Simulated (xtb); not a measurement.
Someone meant to run GFN2-xTB run with xtb 6.7.1 on BF2, doublet, geometry from GFN2-xTB, atoms displaced at random by about 0.06 Å a coordinate.

Here is a job for xtb.
```
$ xtb mol.xyz --gfn 2 --chrg 0 --uhf 1 --ohess --iterations 3 --json

# file mol.xyz
3

F     -1.14127247    -0.16305321     0.05292165
B     -0.02764514     0.50859287    -0.05547451
F      1.18635908    -0.24673636    -0.04672139
```

It wrote (shortened):

```
          :  -> integral cutoff          0.2500000E+02      :
          :  -> integral neglect         0.1000000E-07      :
          :  -> SCF convergence          0.1000000E-05 Eh   :
          :  -> wf. convergence          0.1000000E-03 e    :
          :  Broyden damping             0.4000000          :
          :  net charge                          0          :
          :  unpaired electrons                  1          :
          ...................................................

 iter      E             dE          RMSdq      gap      omega  full diag
   1    -10.6786314 -0.106786E+02  0.107E+01    1.72       0.0  T
   2    -10.7064348 -0.278034E-01  0.651E+00    1.97       1.0  T
   3    -10.7080195 -0.158472E-02  0.153E+00    2.49       1.0  T

   *** convergence criteria cannot be satisfied within 3 iterations ***

         #    Occupation            Energy/Eh            Energy/eV
      -------------------------------------------------------------
         1        2.0000           -0.8568498             -23.3161
       ...           ...                  ...                  ...
         3        2.0000           -0.5854900             -15.9320
         4        2.0000           -0.5675180             -15.4430
         5        2.0000           -0.5666664             -15.4198
         6        2.0000           -0.5459770             -14.8568
         7        2.0000           -0.5209909             -14.1769
         8        2.0000           -0.5166581             -14.0590
ERROR STOP

Error termination. Backtrace:
         9        1.0000           -0.3509649              -9.5502 (HOMO)
        10                         -0.2592912              -7.0557 (LUMO)
        11                          0.1863288               5.0703
        12                          0.4271424              11.6231
      -------------------------------------------------------------
                  HL-Gap            0.0916737 Eh            2.4946 eV
             Fermi-level           -0.3694697 Eh          -10.0538 eV

########################################################################
[ERROR] Program stopped due to fatal error
-3- Single point calculation terminated
-2- xtb_calculator_singlepoint: Electronic structure method terminated
-1- scf: Self consistent charge iterator did not converge
########################################################################

abnormal termination of xtb
```

Problem. Find the mistake and give the fix.

Solution. --iterations 3 is too few SCF cycles. The run doesn't converge: `-1- scf: Self consistent charge iterator did not converge`. Mend: leave the default.
```diff
-$ xtb mol.xyz --gfn 2 --chrg 0 --uhf 1 --ohess --iterations 3 --json
+$ xtb mol.xyz --gfn 2 --chrg 0 --uhf 1 --ohess --json
```
The mended run converges to -10.69490 Eh.
